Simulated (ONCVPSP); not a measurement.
Transferability test, ONCV potential for platinum

Pt, optimised norm-conserving Vanderbilt (ONCV), made with ONCVPSP 4.0.1 (BLYP, scalar-relativistic). Core [Kr] 4d10 4f14, reference 5s2 5p6 5d9 6s0.75 6p0.25. Waves: 5s+6s: rc 1.45 bohr, ncon 4, nbas 7, qcut 7.7 1/bohr, 2 projectors; 5p+6p: rc 2.00 bohr, ncon 3, nbas 7, qcut 7 1/bohr, 2 projectors; 5d: rc 2.30 bohr, ncon 4, nbas 9, qcut 6.2 1/bohr, 2 projectors, debl 2.4 Ha. Local part: polynomial inside 0.90 bohr (lpopt 5, dvloc0 3 Ha). Core correction: polynomial model core, fcfact 0.7.

Energies are relative to the spin-unpolarised reference configuration 5s2 5p6 5d9 6s0.75 6p0.25; without spin polarisation the order of configurations can differ from experiment. Not all tests gave a result: 1 of 4 tests not solved or not reliable.

```csv
valence configuration,charge,ΔE all-electron (eV),error AE − PS (meV)
5s2 5p6 5d9 6s1 6p0,0,-1.208,+0.4
5s2 5p6 5d9 6s0 6p0,+1,8.033,-3.2
5s2 5p5 5d9 6s1 6p0,+1,60.839,-259
```

Levels in the configuration 5s2 5p6 5d9 6s1 6p0:

```tsv
level	all-electron (eV)	pseudo (eV)
5s	-101.800	-101.793
5p	-55.929	-55.926
5d	-6.031	-6.030
6s	-5.658	-5.658
```

Note: no bound ghost flagged; GHOST(+) flagged for s at 15.8 eV, p at 163.0 eV.

Run time: the ONCVPSP run behind this took 5.5 s (wall time) on one thread (processor not recorded). Launch command: `oncvpsp.x < Pt.dat > Pt.out`.
